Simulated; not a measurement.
Question: Species: Ac81+. Configuration: [He] 2s2 2p4. All-electron calculation, scalar-relativistic Kohn-Sham, PBE, spin-polarised, spherical densities, point nucleus; open shells are filled with parallel spins first (spin-orbit coupling, left out, can overturn this in heavy ions). Program: a radial shooting solver on a logarithmic mesh with Libxc functionals. Some entries of the table are withheld. Estimate them.

| orbital | occ. | eigenvalue (eV) | <1/r> (bohr^-1) | r(max) (bohr) |
|---|---|---|---|---|
| 1s up | 1 | -116339.0 | 116.2 | (1) |
| 1s down | 1 | -116299.3 | 116.2 | (2) |
| 2s up | 1 | -28180.27 | 27.98 | 0.05010 |
| 2s down | 1 | -28112.19 | 27.94 | 0.05013 |
| 2p up | 3 | -25089.54 | 23.73 | (3) |
| 2p down | 1 | -25012.32 | 23.70 | (4) |

Answer: 
(1) 1s up r(max) (bohr): 0.008596
(2) 1s down r(max) (bohr): 0.008594
(3) 2p up r(max) (bohr): 0.04221
(4) 2p down r(max) (bohr): 0.04225

The run behind this needed 0.12 s on one thread (processor not recorded).
